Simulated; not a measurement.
Pulling on the Zn1–Br3 bond in BrHZn (SMILES [ZnH][Br]) (multiplicity 1 held, fragments rigid). Energies count from the point at 2.258 Å.
Geometry at that point (charge 0, multiplicity 1):
```
atom   x (Å)   y (Å)    z (Å)
----  ------  ------  -------
Zn    0.0000  0.0000  -1.1743
H     0.0000  0.0000  -2.6979
Br    0.0000  0.0000   1.0836
```

R- and RO- levels are restricted; in cc, def2 and unpolarised 6-31G sets they are followed outwards from rest. Active spaces are followed from a long bond inwards. Levels need not reach the same state.

Frozen-core correlation. Filled d and f shells under p-block atoms count as core.

Run with Gaussian orbitals.

R-PBE/def2-TZVPP gives 414.0 kJ/mol for the energy at R = 7.225 Å.

### Question
Predict the shift from PBE, with its sign, for: R-r2SCAN/def2-TZVPP, R-B3LYP/def2-TZVPP, R-wB97X-V/def2-TZVPP, R-MP2/def2-TZVPP, R-CCSD(T)/def2-TZVPP, SC-NEVPT2 on CASSCF(6,4)/def2-TZVPP, FIC-MRCISD+Q on CASSCF(6,4)/def2-TZVPP.

### Answer
R-r2SCAN/def2-TZVPP 40.8; R-B3LYP/def2-TZVPP 30.0; R-wB97X-V/def2-TZVPP 172.1; R-MP2/def2-TZVPP 125.2; R-CCSD(T)/def2-TZVPP -517.1; SC-NEVPT2 on CASSCF(6,4)/def2-TZVPP -3.6; FIC-MRCISD+Q on CASSCF(6,4)/def2-TZVPP -8.1 kJ/mol. 4 of 7 lie above PBE; the widest gap is to R-CCSD(T)/def2-TZVPP. That value puts the pulled-apart molecule below the bonded one: restricted CCSD(T) has turned over at this long distance, which is a failure of the method on a closed-shell reference and not the bond's true energy.

Doubts at one or more of the structures used: a restricted determinant that unrestricted orbitals would lower (R-PBE/def2-TZVPP, R-r2SCAN/def2-TZVPP, R-B3LYP/def2-TZVPP, R-wB97X-V/def2-TZVPP, R-MP2/def2-TZVPP, R-CCSD(T)/def2-TZVPP); other coupled-cluster roots lie near (R-CCSD(T)/def2-TZVPP); T1 above 0.05 (R-CCSD(T)/def2-TZVPP); active orbitals that take no part (SC-NEVPT2 on CASSCF(6,4)/def2-TZVPP, FIC-MRCISD+Q on CASSCF(6,4)/def2-TZVPP).
